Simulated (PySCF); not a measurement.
H2Ga, charge +1, quintet, at a GFN2-xTB geometry of the parent state (such geometries of metal compounds can be far from the true shape) (a higher spin typed on purpose: for a closed-shell molecule this is an excited state); B3LYP/def2-TZVP (PySCF).

Input for PySCF:
```python
from pyscf import gto, scf, dft

mol = gto.Mole()
mol.atom = '''
    Ga    0.000000    0.000000    0.000000
    H    -0.000000   -0.000000   -1.563554
    H     0.000000    0.000000    1.563554
'''
mol.basis = 'def2-tzvp'
mol.charge = 1
mol.spin = 4
mol.verbose = 4
mol.build()

mf = dft.UKS(mol)
mf.xc = 'b3lyp'
mf.kernel()
```

What the program printed (banner, timings and long lists left out):

```
PySCF version 2.14.0

[INPUT] verbose = 4
[INPUT] num. atoms = 3
[INPUT] num. electrons = 32
[INPUT] charge = 1
[INPUT] spin (= nelec alpha-beta = 2S) = 4
[INPUT] symmetry False subgroup None
[INPUT] Mole.unit = angstrom
[INPUT] Symbol           X                Y                Z      unit          X                Y                Z       unit  Magmom
[INPUT]  1 Ga     0.000000000000   0.000000000000   0.000000000000 AA    0.000000000000   0.000000000000   0.000000000000 Bohr   0.0
[INPUT]  2 H      0.000000000000   0.000000000000  -1.563554000000 AA    0.000000000000   0.000000000000  -2.954688840968 Bohr   0.0
[INPUT]  3 H      0.000000000000   0.000000000000   1.563554000000 AA    0.000000000000   0.000000000000   2.954688840968 Bohr   0.0

nuclear repulsion = 21.1528195908168
number of shells = 24
number of NR pGTOs = 116
number of NR cGTOs = 60
basis = def2-tzvp
ecp = {}

******** <class 'pyscf.dft.uks.UKS'> ********
method = UKS
initial guess = minao
damping factor = 0
level_shift factor = 0
DIIS = <class 'pyscf.scf.diis.CDIIS'>
diis_start_cycle = 1
diis_space = 8
diis_damp = 0
SCF conv_tol = 1e-09
SCF conv_tol_grad = None
SCF max_cycles = 50
direct_scf = True
direct_scf_tol = 1e-13
number electrons alpha = 18  beta = 14
XC library pyscf.dft.libxc version 7.1.2
    S. Lehtola, C. Steigemann, M. J. T. Oliveira, and M. A. L. Marques,  SoftwareX 7, 1–5 (2018)
XC functionals = b3lyp
    P. J. Stephens, F. J. Devlin, C. F. Chabalowski, and M. J. Frisch,  J. Phys. Chem. 98, 11623 (1994)
radial grids:
    Treutler-Ahlrichs [JCP 102, 346 (1995); DOI:10.1063/1.469408] (M4) radial grids

becke partition: Becke, JCP 88, 2547 (1988); DOI:10.1063/1.454033
pruning grids: <function nwchem_prune>
grids dens level: 3
symmetrized grids: False
atomic radii adjust function: <function treutler_atomic_radii_adjust>
small_rho_cutoff = 0
Set gradient conv threshold to 3.16228e-05
tot grids = 40520
init E= -1925.44400085017

cycle= 1 E= -1925.12294926085  delta_E= 0.321  |g|= 0.678  |ddm|= 1.43

cycle= 2 E= -1925.13866806608  delta_E= -0.0157  |g|= 0.909  |ddm|= 0.977

cycle= 3 E= -1925.26569876385  delta_E= -0.127  |g|= 0.0328  |ddm|= 0.354

cycle= 4 E= -1925.26629765227  delta_E= -0.000599  |g|= 0.00976  |ddm|= 0.057

cycle= 5 E= -1925.2663245756  delta_E= -2.69e-05  |g|= 0.00142  |ddm|= 0.0078

cycle= 6 E= -1925.26632508646  delta_E= -5.11e-07  |g|= 6e-05  |ddm|= 0.00105

cycle= 7 E= -1925.26632508958  delta_E= -3.12e-09  |g|= 5.54e-06  |ddm|= 0.000108

cycle= 8 E= -1925.26632508961  delta_E= -2.82e-11  |g|= 6.36e-07  |ddm|= 1.19e-05

Extra cycle  E= -1925.26632508961  delta_E= -4.55e-13  |g|= 5.03e-07  |ddm|= 1.31e-06
converged SCF energy = -1925.26632508961  <S^2> = 6.0022115  2S+1 = 5.0008845
```
